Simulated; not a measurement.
A nudged elastic band was laid between two geometries of F2GeH2 + H2 (7 atoms, charge 0, multiplicity 1).

The calculation used RKS PBE-D4/def2-SVP.

| Quantity | Value |
| --- | --- |
| movable images | 5 |
| climbing image | yes |
| spring | 5.0 eV/Å² |
| optimiser | quadratic models (default) |
| start path | through a guess of the saddle point |
| force threshold | 0.03 eV/Å |
| iteration limit | 60 |
| end points | relaxed |

Image 0:

```xyz
7
Properties=species:S:1:pos:R:3
Ge 0.322 0.000 -0.187
F 0.283 0.000 1.566
F 2.022 0.000 -0.598
H -0.280 1.335 -0.674
H -0.280 -1.335 -0.674
H -2.853 0.000 1.390
H -2.162 0.000 1.728
```

Image 6:

```xyz
7
Properties=species:S:1:pos:R:3
Ge -0.664 0.200 -0.400
F -0.353 -0.932 2.305
F 0.680 0.686 0.694
H -0.390 1.040 -1.671
H -0.502 -1.314 -0.644
H -1.973 0.607 0.308
H 0.254 -0.286 1.959
```

What changes between the two ends?

Bonds broken: Ge1–F2, H6–H7. Bonds formed: Ge1–H6, F2–H7. F2GeH2 + H2 becomes FGeH3 + FH.

What energy profile does the band end with?

The run converged. The highest image is number 3 of 0 to 6, 37.7 kcal/mol above the first end and 32.4 kcal/mol above the last; the last end lies 5.3 kcal/mol above the first. A vibrational analysis at the climbing image gives one clearly imaginary mode, 791i cm⁻¹: a first-order saddle point. The orbitals stay closed-shell, which can raise the energy where a bond breaks towards radicals; this wasn't checked here.

```json
{"image": "0", "path coordinate (Å)": "0.00", "energy (kcal/mol)": "0.0", "Ge1–F2 (Å)": "1.75", "H6–H7 (Å)": "0.77", "Ge1–H6 (Å)": "3.55"}
{"image": "1", "path coordinate (Å)": "0.73", "energy (kcal/mol)": "0.8", "Ge1–F2 (Å)": "1.76", "H6–H7 (Å)": "0.77", "Ge1–H6 (Å)": "2.88"}
{"image": "2", "path coordinate (Å)": "1.45", "energy (kcal/mol)": "11.5", "Ge1–F2 (Å)": "1.80", "H6–H7 (Å)": "0.79", "Ge1–H6 (Å)": "2.27"}
{"image": "3", "path coordinate (Å)": "2.18", "energy (kcal/mol)": "37.7", "Ge1–F2 (Å)": "2.08", "H6–H7 (Å)": "1.07", "Ge1–H6 (Å)": "1.81"}
{"image": "4", "path coordinate (Å)": "3.46", "energy (kcal/mol)": "16.8", "Ge1–F2 (Å)": "3.10", "H6–H7 (Å)": "1.54", "Ge1–H6 (Å)": "1.57"}
{"image": "5", "path coordinate (Å)": "4.74", "energy (kcal/mol)": "7.2", "Ge1–F2 (Å)": "3.19", "H6–H7 (Å)": "2.43", "Ge1–H6 (Å)": "1.54"}
{"image": "6", "path coordinate (Å)": "6.02", "energy (kcal/mol)": "5.3", "Ge1–F2 (Å)": "2.95", "H6–H7 (Å)": "2.91", "Ge1–H6 (Å)": "1.54"}
```

What is the geometry of the highest image?


```xyz
7
Properties=species:S:1:pos:R:3:forces:R:3
Ge -0.269 -0.008 -0.131 0.00 0.00 0.00
F -0.044 0.030 1.937 0.00 0.00 0.00
F 1.497 0.000 -0.144 0.00 0.00 0.00
H -0.600 1.342 -0.802 0.00 0.00 0.00
H -0.587 -1.384 -0.755 0.00 0.00 0.00
H -1.816 0.001 0.810 0.00 0.00 0.00
H -1.128 0.019 1.635 0.00 0.00 0.00
```

What are the harmonic wavenumbers there?

791i, 102, 266, 553, 562, 678, 750, 819, 967, 1055, 1100, 1703, 1783, 2096, 2137 cm⁻¹.

Time of the run: 3.3 min on 1 thread of Intel(R) Xeon(R) Platinum 8488C (Sapphire Rapids), with other jobs on the host, peak memory 0.16 GiB.
